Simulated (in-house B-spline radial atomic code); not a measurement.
Successive ionisation energies of americium; each step leads to the configuration of the next row (after the last: [Kr] 4d10 4f5/2(1)). Dirac energy differences include first-order Breit, QED and recoil terms. NIST's values go from ground level to ground level; the uncertainty of those that are theory runs from under 0.1 % in few-electron ions to several per cent in heavy many-electron ones. Computed with a B-spline radial code for spherical atoms: Dirac-Hartree-Fock, jj configuration that fills j = l - 1/2 first, finite nuclei.

A number in brackets counts the electrons of a j subshell.

```tsv
ion	configuration	ionisation energy (eV)	tabulated value (eV)	tabulated kind	computed minus tabulated (eV)	highest orbital	largest mean radius (bohr)
Am28+	[Kr] 4d10 4f14 5s2 5p1/2(2) 5p3/2(3)	889.4	900	tabulated theory	-10.6	5p3/2	0.66038
Am29+	[Kr] 4d10 4f14 5s2 5p1/2(2) 5p3/2(2)	924.0	940	tabulated theory	-16.0	5p3/2	0.6561
Am30+	[Kr] 4d10 4f14 5s2 5p1/2(2) 5p3/2(1)	959.0	980	tabulated theory	-21.0	5p3/2	0.65191
Am31+	[Kr] 4d10 4f14 5s2 5p1/2(2)	1080.1	1090	tabulated theory	-9.9	5p1/2	0.59567
Am32+	[Kr] 4d10 4f14 5s2 5p1/2(1)	1120.1	1130	tabulated theory	-9.9	5p1/2	0.59161
Am33+	[Kr] 4d10 4f14 5s2	1225.5	1240	tabulated theory	-14.5	5s1/2	0.57804
Am34+	[Kr] 4d10 4f14 5s1	1266.8	1280	tabulated theory	-13.2	5s1/2	0.57456
Am35+	[Kr] 4d10 4f14	1509.5	1410	tabulated theory	99.5	4f7/2	0.33528
Am36+	[Kr] 4d10 4f5/2(6) 4f7/2(7)	1576.8	1490	tabulated theory	86.8	4f7/2	0.33328
Am37+	[Kr] 4d10 4f5/2(6) 4f7/2(6)	1645.1	1570	tabulated theory	75.1	4f7/2	0.33128
Am38+	[Kr] 4d10 4f5/2(6) 4f7/2(5)	1714.4	1650	tabulated theory	64.4	4f7/2	0.3293
Am39+	[Kr] 4d10 4f5/2(6) 4f7/2(4)	1784.8	1730	tabulated theory	54.8	4f7/2	0.32733
Am40+	[Kr] 4d10 4f5/2(6) 4f7/2(3)	?	?	tabulated theory	?	?	?
Am41+	[Kr] 4d10 4f5/2(6) 4f7/2(2)	1928.6	1900	tabulated theory	28.6	4f7/2	0.32341
Am42+	[Kr] 4d10 4f5/2(6) 4f7/2(1)	?	?	tabulated theory	?	?	?
Am43+	[Kr] 4d10 4f5/2(6)	2101.5	2070	tabulated theory	31.5	4f5/2	0.31991
Am44+	[Kr] 4d10 4f5/2(5)	?	?	tabulated theory	?	?	?
Am45+	[Kr] 4d10 4f5/2(4)	2254.5	2240	tabulated theory	14.5	4f5/2	0.31676
Am46+	[Kr] 4d10 4f5/2(3)	2332.5	2320	tabulated theory	12.5	4f5/2	0.3152
Am47+	[Kr] 4d10 4f5/2(2)	2411.6	2410	tabulated theory	1.6	4f5/2	0.31363
```

(1) Fill in the row of Am40+.

(2) Fill in the row of Am42+.

(3) Fill in the row of Am44+.

## Answers

(1) ionisation energy (eV): 1856.2; tabulated value (eV): 1820; computed minus tabulated (eV): 36.2; highest orbital: 4f7/2; largest mean radius (bohr): 0.32536.

(2) ionisation energy (eV): 2002.1; tabulated value (eV): 1980; computed minus tabulated (eV): 22.1; highest orbital: 4f7/2; largest mean radius (bohr): 0.32147.

(3) ionisation energy (eV): 2177.5; tabulated value (eV): 2160; computed minus tabulated (eV): 17.5; highest orbital: 4f5/2; largest mean radius (bohr): 0.31834.

Time and hardware: 21 timed runs behind this needed 0.57 to 2.4 s of wall time each (median 0.88 s), on one thread (processor not recorded).
